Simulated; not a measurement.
Total energies of C₄H₁₆Si₆, a cluster cut from zinc blende SiC (hydrogen-capped) from the program at PBE0-D4/def2-SVP, gas phase (1 Eh = 27.2114 eV = 2625.5 kJ/mol). The reference geometry is relaxed at PBE-D4/def2-SVP.

```xyz
26

Si   -0.460    0.421   -2.119
Si    1.692   -1.276   -0.622
Si    1.344    1.752    0.057
Si   -1.692    1.277    0.622
Si    0.459   -0.421    2.119
Si   -1.343   -1.753   -0.057
C     1.264    0.441   -1.318
C    -1.716   -0.027   -0.763
C     0.398   -1.694    0.707
C     0.055    1.281    1.373
H    -0.508   -0.596   -3.233
H    -0.782    1.775   -2.704
H     1.664   -2.309   -1.723
H     3.077   -1.268   -0.022
H     1.043    3.120   -0.505
H     2.725    1.789    0.666
H    -2.025    2.639    0.064
H    -2.715    0.939    1.678
H     1.828   -0.405    2.752
H    -0.548   -0.777    3.186
H    -1.399   -2.789   -1.152
H    -2.363   -2.122    0.993
H     2.013    0.702   -2.099
H    -2.733   -0.043   -1.215
H     0.634   -2.698    1.126
H     0.088    2.040    2.187
```

| state | geometry | energy (Eh) |
| --- | --- | --- |
| charge 0 singlet | reference | -1897.56640 |
| charge 1 doublet | reference | -1897.21032 |
| charge -1 doublet | reference | -1897.52253 |
| free Si atom (triplet) | – | -289.15194 |
| free C atom (triplet) | – | -37.76066 |
| free H atom (doublet) | – | -0.50029 |

**Question.** Work out the vertical ionisation energy to the doublet.

**Answer.** E(charge 1 doublet) − E(charge 0 singlet) = -1897.21032 − (-1897.56640) = 0.35608 Eh = 9.69 eV. For comparison, −ε of the highest occupied level is 8.21 eV at this level, 1.48 eV less.

**Question.** Work out the vertical electron affinity, to the doublet.

**Answer.** E(charge 0 singlet) − E(charge -1 doublet) = -1897.56640 − (-1897.52253) = -0.04387 Eh = -1.19 eV; negative, so the extra electron isn't bound. The basis lacks diffuse functions, which makes affinities too small.

**Question.** Give the fundamental gap IE − EA, the Mulliken electronegativity (IE + EA)/2 and the hardness (IE − EA)/2.

**Answer.** From the values in Eh: IE − EA = 0.35608 − (-0.04387) = 0.39995 Eh = 10.88 eV; (IE + EA)/2 = 4.25 eV; (IE − EA)/2 = 5.44 eV. The HOMO–LUMO gap of the same run is 8.21 eV, 2.67 eV smaller than the fundamental gap.

**Question.** What is the binding energy per atom against free atoms?

**Answer.** Atoms: 6 × (-289.15194) + 4 × (-37.76066) + 16 × (-0.50029) = -1893.95892 Eh. Binding: -1893.95892 − (-1897.56640) = 3.60748 Eh = 98.16 eV, or 3.78 eV for each of 26 atoms (no zero-point energy, no counterpoise term).

At PBE0-D4/def2-SVP the highest occupied level of the charge -1 doublet lies above zero (up to 2.57 eV). By energy differences it is unbound by 1.19 eV (vertical, to the charge 0 singlet, at PBE0-D4/def2-SVP) and held by the finite basis.

Cost: 3 timed runs behind this (PBE0-D4/def2-SVP single point; inputs of 26 atoms) took 15 to 85 s of wall time each, on 4 threads of Arm Neoverse V1. Launch command: `dft run in.yaml --threads 4 --pin off --events-out ev --progress --plain --max-ram 6963MiB`. The hosts were shared, and the program was a development build.
